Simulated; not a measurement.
Pu27+, 67 electrons, occupied as [Kr] 4d10 4f14 5s2 5p5.

All-electron calculation, Dirac Kohn-Sham, PBE, spin-unpolarised, spherical densities, finite nucleus; open shells fill j = l - 1/2 first; Fermi nuclear charge, rms radius 5.8948 fm. Program: a radial shooting solver on a logarithmic mesh with Libxc functionals.

Energy parts (eV):
part                       energy
total                  -799349.42
kinetic                 990767.71
electron-nucleus      -2024581.17
Hartree                 247247.68
exchange-correlation    -12783.64

Orbitals (lengths in bohr, moments of r in powers of bohr; r(max) is where P^2 peaks):
[
 {"orbital": "1s1/2", "occ.": "2", "eigenvalue (eV)": "-122598.3", "<r^4>": "1.750e-07", "<1/r>": "127.3", "r(max)": "0.007818"},
 {"orbital": "2s1/2", "occ.": "2", "eigenvalue (eV)": "-23673.87", "<r^4>": "0.00002346", "<1/r>": "32.35", "r(max)": "0.04699"},
 {"orbital": "2p1/2", "occ.": "2", "eigenvalue (eV)": "-22898.60", "<r^4>": "0.00001329", "<1/r>": "32.35", "r(max)": "0.03331"},
 {"orbital": "2p3/2", "occ.": "4", "eigenvalue (eV)": "-18636.41", "<r^4>": "0.00002602", "<1/r>": "23.37", "r(max)": "0.04250"},
 {"orbital": "3s1/2", "occ.": "2", "eigenvalue (eV)": "-6542.881", "<r^4>": "0.0008301", "<1/r>": "11.76", "r(max)": "0.1327"},
 {"orbital": "3p1/2", "occ.": "2", "eigenvalue (eV)": "-6184.453", "<r^4>": "0.0006992", "<1/r>": "11.68", "r(max)": "0.1226"},
 {"orbital": "3p3/2", "occ.": "4", "eigenvalue (eV)": "-5194.580", "<r^4>": "0.001139", "<1/r>": "9.300", "r(max)": "0.1407"},
 {"orbital": "3d3/2", "occ.": "4", "eigenvalue (eV)": "-4622.431", "<r^4>": "0.0007151", "<1/r>": "9.205", "r(max)": "0.1080"},
 {"orbital": "3d5/2", "occ.": "6", "eigenvalue (eV)": "-4423.601", "<r^4>": "0.0008212", "<1/r>": "8.735", "r(max)": "0.1128"},
 {"orbital": "4s1/2", "occ.": "2", "eigenvalue (eV)": "-2193.808", "<r^4>": "0.01631", "<1/r>": "5.072", "r(max)": "0.2942"},
 {"orbital": "4p1/2", "occ.": "2", "eigenvalue (eV)": "-2029.694", "<r^4>": "0.01641", "<1/r>": "4.969", "r(max)": "0.2897"},
 {"orbital": "4p3/2", "occ.": "4", "eigenvalue (eV)": "-1765.112", "<r^4>": "0.02518", "<1/r>": "4.156", "r(max)": "0.3243"},
 {"orbital": "4d3/2", "occ.": "4", "eigenvalue (eV)": "-1502.479", "<r^4>": "0.02555", "<1/r>": "3.986", "r(max)": "0.3112"},
 {"orbital": "4d5/2", "occ.": "6", "eigenvalue (eV)": "-1453.570", "<r^4>": "0.02865", "<1/r>": "3.823", "r(max)": "0.3209"},
 {"orbital": "4f5/2", "occ.": "6", "eigenvalue (eV)": "-1108.503", "<r^4>": "0.02716", "<1/r>": "3.584", "r(max)": "0.2701"},
 {"orbital": "4f7/2", "occ.": "8", "eigenvalue (eV)": "-1095.215", "<r^4>": "0.02861", "<1/r>": "3.523", "r(max)": "0.2743"},
 {"orbital": "5s1/2", "occ.": "2", "eigenvalue (eV)": "-974.6218", "<r^4>": "0.2236", "<1/r>": "2.423", "r(max)": "0.5913"},
 {"orbital": "5p1/2", "occ.": "2", "eigenvalue (eV)": "-905.3515", "<r^4>": "0.2481", "<1/r>": "2.339", "r(max)": "0.6023"},
 {"orbital": "5p3/2", "occ.": "3", "eigenvalue (eV)": "-826.6855", "<r^4>": "0.3479", "<1/r>": "2.061", "r(max)": "0.6615"},
 {"orbital": "5d3/2", "occ.": "0", "eigenvalue (eV)": "-718.4057", "<r^4>": "0.4309", "<1/r>": "1.925", "r(max)": "0.6878"},
 {"orbital": "5d5/2", "occ.": "0", "eigenvalue (eV)": "-704.1357", "<r^4>": "0.4677", "<1/r>": "1.872", "r(max)": "0.7041"},
 {"orbital": "6s1/2", "occ.": "0", "eigenvalue (eV)": "-555.3049", "<r^4>": "1.775", "<1/r>": "1.407", "r(max)": "1.049"}
]

The highest occupied level is 5p3/2 at -826.69 eV. Summed over all electrons, <r^2> = 7.699 bohr^2, which gives a Langevin (diamagnetic) susceptibility term of -6.1 x 10^-6 cm^3/mol. The electron density at the nucleus is 7.246e+06 e/bohr^3. The density falls to 0.001 e/bohr^3 at r = 1.48 bohr.

The calculation behind this needed 0.15 s of wall time on one thread (processor not recorded).
